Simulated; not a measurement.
Neutral bohrium, configuration [Rn] 5f14 6d5 7s2.

Method: Dirac Kohn-Sham, BLYP, spin-unpolarised, spherical densities, point nucleus; open shells are shared between the two j in proportion to 2j + 1; computed with a radial shooting solver on a logarithmic mesh with Libxc functionals.

Energy parts (Ry):
| part | energy |
|---|---|
| total | -83774.0198 |
| kinetic | 115784.1802 |
| electron-nucleus | -228571.0717 |
| Hartree | 30301.1077 |
| exchange-correlation | -1288.2360 |

Orbitals (lengths in bohr, moments of r in powers of bohr):
orbital  occ.  eigenvalue (Ry)       <r^4>  small-component weight
1s1/2       2        -12507.92   8.183e-08                1.85e-01
2s1/2       2        -2485.831  0.00001016                4.51e-02
2p1/2       2        -2404.981   5.509e-06                4.52e-02
2p3/2       4        -1785.949  0.00001446                3.52e-02
3s1/2       2        -656.5019   0.0003646                1.58e-02
3p1/2       2        -620.4696   0.0003007                1.57e-02
3p3/2       4        -472.2943   0.0006035                1.27e-02
3d3/2       4        -420.1924   0.0003670                1.26e-02
3d5/2       6        -393.5695   0.0004402                1.20e-02
4s1/2       2        -182.0718    0.006943                6.05e-03
4p1/2       2        -165.3002    0.006828                5.93e-03
4p3/2       4        -123.8762     0.01251                4.79e-03
4d3/2       4        -98.90437     0.01208                4.56e-03
4d5/2       6        -91.93464     0.01404                4.31e-03
4f5/2       6        -59.06719     0.01204                3.97e-03
4f7/2       8        -57.05819     0.01292                3.86e-03
5s1/2       2        -44.62187      0.1055                2.21e-03
5p1/2       2        -37.46241      0.1186                2.10e-03
5p3/2       4        -26.06448      0.2192                1.64e-03
5d3/2       4        -15.96521      0.3092                1.40e-03
5d5/2       6        -14.32290      0.3656                1.31e-03
5f5/2       6         -2.76009       1.158                8.55e-04
5f7/2       8         -2.46015       1.310                8.17e-04
6s1/2       2         -7.15176       2.173                5.93e-04
6p1/2       2         -4.81382       3.191                4.97e-04
6p3/2       4         -2.77327       7.414                3.30e-04
6d3/2       2         -0.39128       54.88                1.47e-04
6d5/2       3         -0.27123       89.16                1.21e-04
7s1/2       2         -0.53313       143.6                7.38e-05

The highest occupied level is 6d5/2 at -3.690 eV. For comparison, the ionisation energy in NIST's Atomic Spectra Database is 7.7 eV (semi-empirical). In exact Kohn-Sham theory the highest level is minus the ionisation energy, but local and semilocal functionals leave it too shallow, through self-interaction and a potential that decays too fast; potentials with the right tail come closer. Summed over all electrons, <r^2> = 85.55 bohr^2, which gives a Langevin (diamagnetic) susceptibility term of -67.8 x 10^-6 cm^3/mol. The density falls to 0.001 e/bohr^3 at r = 4.75 bohr.

Beside tabulated values, note that spin-unpolarised runs miss the spin-polarisation part of the exchange energy of open shells.

Time and hardware: the calculation behind this took 0.32 s (wall time) on one thread (processor not recorded).
